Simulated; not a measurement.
**Nudged elastic band run: CH$_{4}$BFSi**

Input file:

```yaml
crystal:
  periodic: [false, false, false]
  atoms:
    - { symbol: C, position_ang: [0.1492, 1.127057, -0.503496] }
    - { symbol: Si, position_ang: [-0.779361, -0.228542, 0.468088] }
    - { symbol: B, position_ang: [0.066657, -1.926384, 0.236153] }
    - { symbol: F, position_ang: [0.159774, -3.173109, -0.024302] }
    - { symbol: H, position_ang: [-0.464286, 2.041233, -0.492752] }
    - { symbol: H, position_ang: [0.279339, 0.833051, -1.555569] }
    - { symbol: H, position_ang: [1.132313, 1.364359, -0.073947] }
    - { symbol: H, position_ang: [-0.543636, -0.037656, 1.945815] }
basis:
  gaussian: { orbitals: def2-SVP }
hamiltonian:
  xc: pbe0
neb:
  order_check: false
  images: 5
  f_tol: 0.03
  max_iterations: 60
  final_atoms:
    - { symbol: C, position_ang: [0.21811353, 1.12579634, -0.48330448] }
    - { symbol: Si, position_ang: [0.37727789, -0.26419009, 0.81466258] }
    - { symbol: B, position_ang: [-0.2927554, -1.91600325, 0.12677102] }
    - { symbol: F, position_ang: [-0.29967369, -3.16127447, -0.15697367] }
    - { symbol: H, position_ang: [-0.82461924, 1.40629054, -0.68699914] }
    - { symbol: H, position_ang: [0.70260281, 0.83477859, -1.42703693] }
    - { symbol: H, position_ang: [0.74834846, 2.01281579, -0.10301937] }
    - { symbol: H, position_ang: [-0.62929436, -0.03820445, 1.91588999] }
  initial_path:
    images:
      - { positions_ang: [[0.1492, 1.127057, -0.503496], [-0.779361, -0.228542, 0.468088], [0.066657, -1.926384, 0.236153], [0.159774, -3.173109, -0.024302], [-0.464286, 2.041233, -0.492752], [0.279339, 0.833051, -1.555569], [1.132313, 1.364359, -0.073947], [-0.543636, -0.037656, 1.945815]] }
      - { positions_ang: [[0.152384, 1.09345403, -0.49348672], [-0.71466899, -0.25187258, 0.53653033], [-0.00983238, -1.97876281, 0.30145455], [0.21110062, -3.0722444, -0.18502121], [-0.47190851, 1.99327042, -0.50960338], [0.28777008, 0.76850412, -1.52996485], [1.12990934, 1.3636102, -0.0841854], [-0.58475416, 0.08405002, 1.96426668]] }
      - { positions_ang: [[0.15556801, 1.05985106, -0.48347744], [-0.64997697, -0.27520316, 0.60497266], [-0.08632176, -2.03114161, 0.36675609], [0.26242723, -2.97137981, -0.34574043], [-0.47953103, 1.94530783, -0.52645476], [0.29620116, 0.70395724, -1.5043607], [1.12750568, 1.36286141, -0.0944238], [-0.62587232, 0.20575604, 1.98271836]] }
      - { positions_ang: [[0.15875201, 1.02624809, -0.47346816], [-0.58528496, -0.29853375, 0.67341499], [-0.16281114, -2.08352042, 0.43205764], [0.31375385, -2.87051521, -0.50645964], [-0.48715354, 1.89734525, -0.54330613], [0.30463224, 0.63941037, -1.47875655], [1.12510201, 1.36211261, -0.1046622], [-0.66699048, 0.32746205, 2.00117005]] }
      - { positions_ang: [[0.17853918, 1.05943084, -0.47674693], [-0.26443068, -0.28708586, 0.72049752], [-0.2061259, -2.02768136, 0.33029543], [0.109278, -2.96743497, -0.38996432], [-0.59964211, 1.73366035, -0.5912038], [0.4372891, 0.70453311, -1.46151668], [0.9995175, 1.57901367, -0.10411459], [-0.6544251, 0.20557322, 1.97274336]] }
      - { positions_ang: [[0.19832636, 1.09261359, -0.4800257], [0.0564236, -0.27563798, 0.76758005], [-0.24944065, -1.97184231, 0.22853323], [-0.09519784, -3.06435472, -0.27346899], [-0.71213067, 1.56997544, -0.63910147], [0.56994595, 0.76965585, -1.44427681], [0.87393298, 1.79591473, -0.10356698], [-0.64185973, 0.08368439, 1.94431668]] }
      - { positions_ang: [[0.21811353, 1.12579634, -0.48330448], [0.37727789, -0.26419009, 0.81466258], [-0.2927554, -1.91600325, 0.12677102], [-0.29967369, -3.16127447, -0.15697367], [-0.82461924, 1.40629054, -0.68699914], [0.70260281, 0.83477859, -1.42703693], [0.74834846, 2.01281579, -0.10301937], [-0.62929436, -0.03820445, 1.91588999]] }
```

Command:

```bash
$ dft run input.yaml --threads 1 --pin off --max-ram 2048MiB --backend cpu --events-out ev --progress --plain --runs-dir out
```

Output, in part (warnings, iteration lines, the closing report on the highest movable image, with atoms numbered from 0):

```
NEB end point (image 0): max|allowed force component| = 1.402e-2 eV/Å (the criterion of neb.relax_end_points is 1.000e-2)
NEB end point (image 6): max|allowed force component| = 1.046e-2 eV/Å (the criterion of neb.relax_end_points is 1.000e-2)
NEB iter   1: max|band force component| = 4.273e0 eV/Å  barrier→ = 0.8509 eV  barrier← = 0.8511 eV  Δτ_max = 0.1941 Å  (192 SCF iters)
NEB iter   2: max|band force component| = 1.280e0 eV/Å  barrier→ = 0.4019 eV  barrier← = 0.4020 eV  Δτ_max = 0.1964 Å  (173 SCF iters)
NEB iter   3: max|band force component| = 5.649e-1 eV/Å  barrier→ = 0.3011 eV  barrier← = 0.3012 eV  Δτ_max = 0.1940 Å  (158 SCF iters)
NEB iter   4: max|band force component| = 3.879e-1 eV/Å  barrier→ = 0.1992 eV  barrier← = 0.1993 eV  CI = image 3  Δτ_max = 0.1559 Å  (160 SCF iters)
NEB iter   5: max|band force component| = 2.690e-1 eV/Å  barrier→ = 0.1923 eV  barrier← = 0.1924 eV  CI = image 3  Δτ_max = 0.0518 Å  (161 SCF iters)
NEB iter   6: max|band force component| = 9.993e-2 eV/Å  barrier→ = 0.1860 eV  barrier← = 0.1861 eV  CI = image 3  Δτ_max = 0.0544 Å  (165 SCF iters)
NEB iter   7: max|band force component| = 5.866e-2 eV/Å  barrier→ = 0.1843 eV  barrier← = 0.1844 eV  CI = image 3  Δτ_max = 0.0227 Å  (165 SCF iters)
NEB iter   8: max|band force component| = 2.155e-2 eV/Å  barrier→ = 0.1839 eV  barrier← = 0.1840 eV  CI = image 3  Δτ_max = 0.0000 Å  (297 SCF iters)
Total energy: -12357.61884800 eV, -454.1341163692 hartree
Atom 0 at     0.218498     1.162961    -0.493904 Å, force     0.017943     0.006747     0.013092 eV/Å
Atom 1 at    -0.235942    -0.253569     0.655137 Å, force     0.000385     0.001333     0.007949 eV/Å
Atom 2 at    -0.145013    -2.011329     0.166620 Å, force    -0.003006    -0.017866    -0.012624 eV/Å
Atom 3 at    -0.086165    -3.255408    -0.166053 Å, force     0.003162     0.019355     0.006858 eV/Å
Atom 4 at    -0.651810     1.803689    -0.696888 Å, force    -0.010519     0.003901    -0.002036 eV/Å
Atom 5 at     0.584648     0.764692    -1.450794 Å, force    -0.001684    -0.008005    -0.010437 eV/Å
Atom 6 at     1.015739     1.779627    -0.052728 Å, force    -0.001216    -0.002702    -0.005560 eV/Å
Atom 7 at    -0.699956     0.009346     2.038601 Å, force    -0.005066    -0.002764     0.002758 eV/Å
Dipole moment:     0.050037     0.133781    -0.128569 e Å
```

It converged. A vibrational analysis at the climbing image gives one clearly imaginary mode, 267i cm⁻¹: a first-order saddle point.

Final band (atoms are numbered from 1 in the order of the input):

```
image  path coordinate (Å)  energy (eV)  dihedral H6–C1–Si2–B3 (°)
    0                 0.00        0.000                         53
    1                 0.38        0.009                         37
    2                 0.77        0.078                         21
    3                 1.15        0.184                         -3
    4                 1.51        0.083                        -26
    5                 1.87        0.008                        -40
    6                 2.23        0.000                        -54
```

The run took 96 s on 1 thread of Arm Neoverse V2, on a shared host, peak memory 0.14 GiB.
